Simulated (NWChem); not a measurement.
Species: C₂H₅Ag; SMILES of its parts C=C.[AgH]

```xyz
8

Ag     0.0000     0.0000     0.5469
H      0.0000     0.0000     2.1866
C      0.0000    -0.6761    -1.7295
C      0.0000     0.6761    -1.7295
H      0.9318    -1.2476    -1.7843
H     -0.9318    -1.2476    -1.7843
H     -0.9318     1.2476    -1.7843
H      0.9318     1.2476    -1.7843
```
Atoms are numbered in this order, from 1.

All runs: NWChem. Structure relaxed at the PBE0/def2-SVP level. def2 effective core potentials on Ag; no spin-orbit coupling. B3LYP is NWChem's, with the RPA form of VWN correlation. Total energies of different functionals are on different scales.

```tsv
level	energy (Ha)	highest occupied level (eV)	orbital gap (eV)	dipole (D)
B3LYP/def2-SVP	-226.1336	-6.11	4.34	4.93
PBE/def2-SVP	-225.9732	-5.30	2.81	4.58
OLYP/def2-SVP	-226.2200	?	?	4.69
B97-D/def2-SVP	-226.3462	-5.28	2.90	4.69
PW91/def2-SVP	-226.1170	-5.37	2.82	4.58
LDA (Slater exchange, VWN5)/def2-SVP	-225.0715	-5.55	2.82	4.43
B97-2/def2-SVP	-226.2209	-5.99	4.38	4.98
RPBE/def2-SVP	-226.1529	-5.22	2.80	4.64
```

**Question.** What belongs in the gaps?

**Answer.** 
- OLYP/def2-SVP, highest occupied level (eV): -5.02
- OLYP/def2-SVP, orbital gap (eV): 2.74
